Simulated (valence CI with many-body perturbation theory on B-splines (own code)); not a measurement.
## Fl CII: E2, M1, M2 decay

Level of theory: configuration interaction combined with many-body perturbation theory (CI+MBPT): three valence electrons over a frozen Dirac-Fock core [Ne], radial functions for each j: 11 s, 11 p, 10 d, 8 f, 5 g, 2 h, with the one-electron correlation potential Σ1, the two-electron term Σ2, the three-electron term Σ3, Breit, model QED; selected CI, second order for the rest, scaled by the run's own slope (own B-spline code, finite nucleus).

The last digits are not significant, and no measured levels were compared; by estimate large intervals hold to a few tenths of a per cent, small ones and those within an open d or f shell to about a per cent. The start configuration was taken from a lighter ion of the sequence.

Lines 1 to 49 of 49 in falling wavelength, among levels below 12554 eV, chosen from the decays that carry over 1 % of a level's rate. Wavelengths and rates use the calculated energies. Electric multipoles are in the length gauge with retardation, E1 and E2 with the static RPA response of the core. M1 uses the relativistic operator with retardation. S is in atomic units (e²a₀⁴ for E2 and M2, e²a₀⁶ for E3), for M1 in squared Bohr magnetons. Weak lines are less certain than strong ones. Lines between different terms over intervals too small for the method are left out, as are lines whose strength nearly cancels. The highest levels of a list are the least certain.

Levels are named by their leading jj configuration (3d3/2^4 stands for four electrons in 3d with j = 3/2), which in mixed levels can hold well under half, so a name can repeat and another be missing. Letters in brackets count levels of one name in rising energy.

```
λ vac (nm)                          Upper                       Lower  Type   A (s⁻¹)  S (a.u.)
    0.3786         (3s 3p3/2 3d5/2) J=9/2  (3s 3p1/2 3d5/2) J=5/2 [b]    E2  2.16e+09  1.50e-05
    0.3763         (3s 3p3/2 3d5/2) J=9/2      (3s 3p1/2 3d5/2) J=7/2    M1  1.43e+11  2.82e+00
    0.3763         (3s 3p3/2 3d5/2) J=9/2      (3s 3p1/2 3d5/2) J=7/2    E2  1.21e+10  8.18e-05
    0.3761     (3s 3p1/2 3p3/2) J=3/2 [a]          (3s 3p1/2^2) J=1/2    M1  1.49e+11  1.17e+00
    0.3731         (3s 3p3/2 3d5/2) J=9/2  (3s 3p1/2 3d5/2) J=5/2 [a]    E2  2.32e+10  1.50e-04
    0.3728     (3s 3p3/2 3d5/2) J=7/2 [a]  (3s 3p1/2 3d5/2) J=5/2 [b]    M1  9.12e+10  1.40e+00
    0.3724         (3s 3p1/2 3p3/2) J=5/2          (3s 3p1/2^2) J=1/2    E2  3.09e+10  1.19e-04
    0.3694             (3s^2 3p3/2) J=3/2          (3s^2 3p1/2) J=1/2    M1  1.42e+11  1.06e+00
    0.3694             (3s^2 3p3/2) J=3/2          (3s^2 3p1/2) J=1/2    E2  3.74e+10  9.18e-05
    0.3678         (3s 3p3/2 3d5/2) J=1/2      (3s 3p1/2 3d5/2) J=3/2    M1  1.44e+11  5.32e-01
    0.3389         (3s 3p1/2 3p3/2) J=5/2          (3s^2 3p1/2) J=1/2    M2  1.43e+09  3.42e-06
    0.3111     (3s 3p1/2 3d3/2) J=3/2 [a]          (3s^2 3p1/2) J=1/2    E2  1.59e+10  1.65e-05
    0.3082         (3s 3p1/2 3d3/2) J=5/2          (3s^2 3p1/2) J=1/2    E2  6.27e+10  9.35e-05
    0.3081      (3p1/2 3d3/2 3d5/2) J=9/2  (3s 3p1/2 3d5/2) J=5/2 [b]    E2  4.74e+10  1.18e-04
    0.3058          (3p1/2^2 3d3/2) J=3/2          (3s 3p1/2^2) J=1/2    E2  9.40e+10  8.97e-05
    0.3044      (3p1/2 3d3/2 3d5/2) J=1/2  (3s 3p1/2 3d5/2) J=5/2 [a]    E2  7.01e+10  3.27e-05
    0.2677          (3p1/2 3d5/2^2) J=7/2      (3s 3p1/2 3d5/2) J=3/2    E2  1.14e+11  1.12e-04
    0.2675     (3s 3p3/2 3d5/2) J=7/2 [a]          (3s^2 3p3/2) J=3/2    E2  1.17e+11  1.15e-04
    0.2670             (3s 3d5/2^2) J=5/2          (3s^2 3d5/2) J=5/2    E2  1.18e+11  8.59e-05
    0.2669  (3p1/2 3d3/2 3d5/2) J=7/2 [a]      (3s 3p1/2 3d3/2) J=5/2    E2  1.24e+11  1.20e-04
    0.2669          (3p1/2 3d5/2^2) J=9/2  (3s 3p1/2 3d5/2) J=5/2 [b]    E2  1.44e+11  1.74e-04
    0.2665          (3p1/2 3d5/2^2) J=3/2      (3s 3p1/2 3d5/2) J=3/2    E2  2.12e+11  1.02e-04
    0.2661             (3s 3d5/2^2) J=7/2          (3s^2 3d5/2) J=5/2    E2  3.92e+11  3.74e-04
    0.2659          (3p1/2 3d5/2^2) J=5/2  (3s 3p1/2 3d5/2) J=5/2 [b]    E2  2.54e+11  1.81e-04
    0.2658          (3p1/2 3d5/2^2) J=9/2      (3s 3p1/2 3d5/2) J=7/2    E2  2.35e+11  2.79e-04
    0.2657     (3s 3p1/2 3d5/2) J=5/2 [b]          (3s^2 3p1/2) J=1/2    E2  2.19e+11  1.56e-04
    0.2656      (3p1/2 3d3/2 3d5/2) J=9/2      (3s 3p1/2 3d3/2) J=5/2    E2  1.81e+11  2.14e-04
    0.2656             (3s 3d5/2^2) J=3/2          (3s^2 3d5/2) J=5/2    E2  3.25e+11  1.53e-04
    0.2655         (3s 3p1/2 3d5/2) J=3/2          (3s^2 3p1/2) J=1/2    E2  2.38e+11  1.12e-04
    0.2648          (3p1/2^2 3d5/2) J=5/2          (3s 3p1/2^2) J=1/2    E2  1.89e+11  1.32e-04
    0.2648  (3p1/2 3d3/2 3d5/2) J=7/2 [a]  (3s 3p1/2 3d3/2) J=3/2 [a]    E2  5.73e+10  5.33e-05
    0.2648          (3p1/2 3d5/2^2) J=7/2  (3s 3p1/2 3d5/2) J=5/2 [a]    E2  2.36e+11  2.20e-04
    0.2647         (3s 3p3/2 3d5/2) J=1/2          (3s^2 3p3/2) J=3/2    E2  2.36e+11  5.48e-05
    0.2645  (3p1/2 3d3/2 3d5/2) J=5/2 [a]  (3s 3p1/2 3d3/2) J=3/2 [a]    E2  1.08e+11  7.48e-05
    0.2639  (3p1/2 3d3/2 3d5/2) J=3/2 [a]  (3s 3p1/2 3d3/2) J=3/2 [a]    E2  1.45e+11  6.62e-05
    0.2638             (3s 3d5/2^2) J=1/2          (3s^2 3d5/2) J=5/2    E2  2.12e+11  4.85e-05
    0.2637          (3p1/2 3d5/2^2) J=1/2      (3s 3p1/2 3d5/2) J=3/2    E2  1.64e+11  3.74e-05
    0.2635          (3p1/2 3d5/2^2) J=3/2  (3s 3p1/2 3d5/2) J=5/2 [a]    E2  1.17e+11  5.32e-05
    0.2635      (3p1/2 3d3/2 3d5/2) J=1/2  (3s 3p1/2 3d3/2) J=3/2 [a]    E2  1.63e+11  3.69e-05
    0.2635          (3p1/2 3d5/2^2) J=1/2  (3s 3p1/2 3d5/2) J=5/2 [b]    E2  2.22e+11  5.03e-05
    0.1949             (3s^2 4p1/2) J=1/2          (3s^2 3p3/2) J=3/2    E2  2.79e+12  1.40e-04
    0.1608             (3s^2 4p3/2) J=3/2          (3s^2 3p3/2) J=3/2    E2  1.81e+12  6.93e-05
    0.1120             (3s^2 4p3/2) J=3/2          (3s^2 3p1/2) J=1/2    E2  1.65e+12  1.04e-05
    0.1079     (3s 3p1/2 4d3/2) J=3/2 [a]          (3s^2 3p1/2) J=1/2    E2  3.95e+12  2.07e-05
    0.1077         (3s 3p1/2 4d3/2) J=5/2          (3s^2 3p1/2) J=1/2    E2  1.40e+13  1.08e-04
    0.1077         (3s 3p1/2 4f5/2) J=3/2          (3s 3p1/2^2) J=1/2    E2  3.24e+13  1.67e-04
    0.1076     (3s 3p1/2 4f5/2) J=5/2 [b]          (3s 3p1/2^2) J=1/2    E2  1.93e+13  1.49e-04
    0.1052         (3s 3p1/2 4d5/2) J=3/2          (3s^2 3p1/2) J=1/2    E2  8.68e+12  4.00e-05
    0.1052          (3p1/2^2 4d5/2) J=5/2          (3s 3p1/2^2) J=1/2    E2  7.95e+12  5.48e-05
```

Time and hardware: the calculation behind this took 77 s (wall time) on one thread of Arm Neoverse V1. The host was shared with other jobs.
